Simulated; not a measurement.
Ideal-gas functions of FGe$_{2}$H$_{5}$ (`[F][GeH2][GeH3]`) at 400 K and 1 bar, from a frequency run at PBE0-D4/def2-TZVP.

Molar mass 169.26 g/mol, point group Cs (symmetry number 1), electronic degeneracy 1, moments of inertia 49.059, 294.627, 330.887 u Å². Harmonic wavenumbers (cm⁻¹, unscaled): 72, 126, 269, 345, 458, 533, 665, 678, 755, 798, 871, 878, 882, 2142, 2153, 2153, 2167, 2174.

Use S(trans) = R[1.5 ln M + 2.5 ln T − 1.1517]; rotational temperatures θ = 24.2544 K / I; S(rot) = R[ln(√π/σ · √(T³/θAθBθC)) + 1.5]; for each mode x = 1.438777 ν̃/T, S = R[x/(eˣ − 1) − ln(1 − e⁻ˣ)] and H = RT x/(eˣ − 1); 1 cm⁻¹ = 0.0119627 kJ/mol; R = 8.31446 J/(mol·K).

Problem. By hand: the entropy, in J/(mol·K).

Solution. Translation 179.0. Rotation: θ = 0.4944, 0.0823, 0.0733 K, giving 116.1. Vibration, mode by mode: 19.57, 14.97, 8.91, 7.03, 5.04, 4.07, 2.80, 2.70, 2.17, 1.92, 1.56, 1.53, 1.51, 0.03, 0.03, 0.03, 0.03, 0.03, in all 73.9. Electronic 0.0. Sum 369.0 J/(mol·K).

Problem. By hand: H − E and G − E in kJ/mol, counted from the electronic energy.

Solution. Zero-point energy ½ × 18119 × 0.0119627 = 108.4; thermal vibration 15.8; translation, rotation and pV give 4 RT = 13.3. H − E = 137.5 kJ/mol, and G − E = 137.5 − 400 × 369.0/1000 = -10.1 kJ/mol.

Vibration gives 20 % of the entropy, 34.5 J/(mol·K) of it from the modes under 150 cm⁻¹: soft modes count most, and the harmonic formula is weakest for them.

Wall times of runs on this molecule (8 atoms): PBE0-D4/def2-TZVP relaxation, 10 s; PBE0-D4/def2-TZVP vibrational analysis, 56 s. They ran on 4 threads of Arm Neoverse V2. The hosts were shared, so the times are rough. The program was a development build.
